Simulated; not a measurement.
Someone meant to run the program with MP2/def2-SVP on O2, charge -1, doublet, geometry from GFN2-xTB (a state made from the parent by changing its charge; the spin is typed, not shown lowest) (a gas-phase anion, which may not be bound at this level).

Input for the program:
Input:
```yaml
crystal:
  periodic: [false, false, false]
  atoms:
    - {symbol: O, position_ang: [-0.00000000, -0.00000000, -0.67067238]}
    - {symbol: O, position_ang: [0.00000000, 0.00000000, 0.67067238]}
basis:
  gaussian:
    orbitals: def2-SVP
total_charge: -1.5
magnetization: {spin_polarized: true, initial_magnetization: 1}
correlation: {method: mp2}
```

The log (banner, timings and long lists left out):

```
Error: invalid value for `total_charge`: a molecule in open space takes a whole number
```

**Question.** Find the mistake and give the fix.

**Answer.** The charge isn't a whole number. The program stops before any SCF cycle: `Error: invalid value for 'total_charge': a molecule in open space takes a whole number`. Mend: a whole number.
```diff
     orbitals: def2-SVP
-total_charge: -1.5
+total_charge: -1
 magnetization: {spin_polarized: true, initial_magnetization: 1}
```
The mended run converges to -149.79518 Eh.
